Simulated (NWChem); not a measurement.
Species: bifluoride (HF2 anion); SMILES of its parts F.[F-]

```xyz
3

F      0.0000     0.0000    -1.1503
H      0.0000     0.0000     0.0000
F      0.0000     0.0000     1.1503
```
Atoms are numbered in this order, from 1.

Results from NWChem. Sets without diffuse functions describe the anion's extra electron poorly. Coordinates come from a B3LYP/def2-SVPD optimisation. GIAO values for the isolated, static molecule; σ is the absolute isotropic shielding.

Q: Order these by “σ H2 (ppm)”, lowest first: Hartree-Fock/cc-pVTZ; Hartree-Fock/pcSseg-1; Hartree-Fock/pcSseg-2; Hartree-Fock/cc-pVDZ.

A: Hartree-Fock/cc-pVTZ (11.01), Hartree-Fock/pcSseg-2 (11.26), Hartree-Fock/pcSseg-1 (11.72), Hartree-Fock/cc-pVDZ (12.43)
